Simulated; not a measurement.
An input meant for SnH2Me(OMe) (C₂H₈OSn) (charge 0, singlet).

```yaml
crystal:
  periodic: [false, false, false]
  atoms:
    - {symbol: Sn, position_ang: [0.525285, 0.509980, 0.393051]}
    - {symbol: H, position_ang: [0.563824, 0.533399, 2.072003]}
    - {symbol: H, position_ang: [2.098330, 0.435102, -0.318813]}
    - {symbol: C, position_ang: [-0.510867, 2.370865, -0.591961]}
    - {symbol: H, position_ang: [-0.270621, 3.116271, -0.036939]}
    - {symbol: H, position_ang: [-1.678328, 2.098631, -0.132269]}
    - {symbol: H, position_ang: [-0.556354, 2.060686, -1.601859]}
    - {symbol: O, position_ang: [-0.501863, -1.097957, -0.374205]}
    - {symbol: C, position_ang: [0.097357, -2.316894, -0.025793]}
    - {symbol: H, position_ang: [1.254616, -2.386903, -0.345707]}
    - {symbol: H, position_ang: [-0.497868, -3.124102, -0.309330]}
    - {symbol: H, position_ang: [0.128435, -2.340639, 1.275991]}
basis:
  gaussian: {orbitals: def2-TZVP}
hamiltonian: {xc: {name: wB97M-V}}
scf: {omitted_lower_state_checks: [starts]}
relax: {f_tol: 0.0001, max_steps: 3}
```

```sh
$ dft run in.yaml --threads 4 --pin off --events-out ev --progress --plain --max-ram 3916MiB
```

Q: Predict how the program answers.

A: The SCF steps converged, but the relaxation ran out of steps. The relaxation is allowed too few steps for its threshold.
```
Functional definition: wB97M-V
1295 factors; their error is unknown
400 factors; integrals over basis functions are off by at most 6.5e-7 eV
mean field evaluation 1: about -10070.9960 eV, gradient 6.0e1 eV
mean field evaluation 2: about -10068.1846 eV, gradient 7.4e1 eV
mean field evaluation 4: about -10078.4506 eV, gradient 3.3e0 eV
mean field evaluation 8: about -10078.4853 eV, gradient 4.6e-2 eV
mean field evaluation 16: about -10078.5126 eV, gradient 8.8e-5 eV
mean field -10078.51263405 eV, -370.3785078400 hartree, gradient 8.8e-5 eV, S^2 0.000000; 0 other end points of the search recorded, 0 dependent functions left out
reference -10078.51269590 eV, -370.3785101132 hartree; 25, 25 occupied and 166, 166 virtual orbitals, 1295 factors
relax step   1: F+E_penalty+E_count = -10078.51263405 eV  Δ(F+E_penalty+E_count) = +0.000e0 eV  max|allowed force component| = 8.691e0 eV/Å  Δτ_max = 0.0000 Å  (29 SCF iters, accepted)
1295 factors; their error is unknown
400 factors; integrals over basis functions are off by at most 6.0e-7 eV
mean field -10080.32142168 eV, -370.4449795596 hartree, gradient 2.0e-5 eV, S^2 0.000000; 0 other end points of the search recorded, 0 dependent functions left out
reference -10080.32148267 eV, -370.4449818008 hartree; 25, 25 occupied and 166, 166 virtual orbitals, 1295 factors
relax step   2: F+E_penalty+E_count = -10080.32142168 eV  Δ(F+E_penalty+E_count) = -1.809e0 eV  max|allowed force component| = 3.271e0 eV/Å  Δτ_max = 0.1906 Å  (38 SCF iters, accepted)
1295 factors; their error is unknown
400 factors; integrals over basis functions are off by at most 6.2e-7 eV
mean field evaluation 32: about -10080.7622 eV, gradient 1.6e-5 eV
mean field -10080.76222005 eV, -370.4611786008 hartree, gradient 1.6e-5 eV, S^2 0.000000; 0 other end points of the search recorded, 0 dependent functions left out
reference -10080.76228107 eV, -370.4611808432 hartree; 25, 25 occupied and 166, 166 virtual orbitals, 1295 factors
relax step   3: F+E_penalty+E_count = -10080.76222005 eV  Δ(F+E_penalty+E_count) = -4.408e-1 eV  max|allowed force component| = 6.954e-1 eV/Å  Δτ_max = 0.1240 Å  (33 SCF iters, accepted)
Error: geometry relaxation did not converge after 3 steps: max|allowed force component| = 6.95e-1 eV/Å (threshold 1.0e-4). Raise `relax.max_steps` over both its present limit and 3, loosen `relax.f_tol`, or start from a geometry closer to equilibrium. Where this run's directory can be resumed (`checkpoint.write`), a resume goes on for up to `relax.max_steps` more
```

The run behind this (12 atoms in its input) lasted 34 s of wall time on 4 threads of Arm Neoverse V2. The host was shared, so the time is rough. The program was a development build.
